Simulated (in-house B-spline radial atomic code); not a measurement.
Ac²⁺: [Xe] 4f14 5d10 6s1 6p6 7s2 (an excited or competing configuration)

Method: Dirac-Hartree-Fock, average of configuration, Fermi nucleus of rms radius 5.66974 fm. Calculated with a B-spline radial code for spherical atoms.

Z_r = [3n² - l(l+1)]/(2<r>); Z_e = n√(-2ε); the last column is Slater's effective charge. Values are occupation-weighted means over j. An effective charge above Z reflects the relativistic contraction of the inner shells.

```csv
shell,electrons,ε (eV),<r> (bohr),Z_r,Z_e,Slater
1s,2,-107540,0.01433,104.66,88.90,88.70
2s,2,-20031,0.05943,100.96,76.74,84.85
2p,6,-17096,0.05492,91.05,70.90,84.85
3s,2,-5090.9,0.1544,87.41,58.03,77.75
3p,6,-4244.2,0.1573,79.49,52.99,77.75
3d,10,-3351.2,0.1443,72.75,47.08,67.85
4s,2,-1324.5,0.3373,71.15,39.47,61.25
4p,6,-1039.4,0.3595,63.99,34.96,61.25
4d,10,-702.64,0.3762,55.81,28.75,49.85
4f,14,-354.03,0.3784,47.57,20.40,38.45
5s,2,-313.72,0.7199,52.09,24.01,31.35
5p,6,-223.86,0.8017,45.53,20.28,31.35
5d,10,-112.93,0.9577,36.02,14.40,17.85
6s,1,-69.797,1.612,33.51,13.59,11.60
6p,6,-42.915,1.904,27.84,10.66,11.60
7s,2,-17.717,3.658,20.09,7.99,4.70
```

The least bound orbital is 7s1/2 at -17.72 eV, and it is also the most diffuse (<r> = 3.658 bohr). The part-filled 6s shell lies below the filled 7s shell in orbital energy.

Spin-orbit splittings of the orbital energies (j = l + 1/2 above j = l - 1/2 when positive): 2p 3254 eV, 3p 751.2 eV, 3d 153.7 eV, 4p 194.9 eV, 4d 36.43 eV, 4f 9.065 eV, 5p 43.7 eV, 5d 6.532 eV, 6p 7.909 eV.

For the 1s electron the small component carries 11.8 % of the norm, the zero-frequency Breit interaction raises the level by 455.1 eV, self-energy by 306.4 eV, and vacuum polarisation lowers it by 72.86 eV.

The calculation behind this took 1.7 s (wall time) on one thread (processor not recorded).
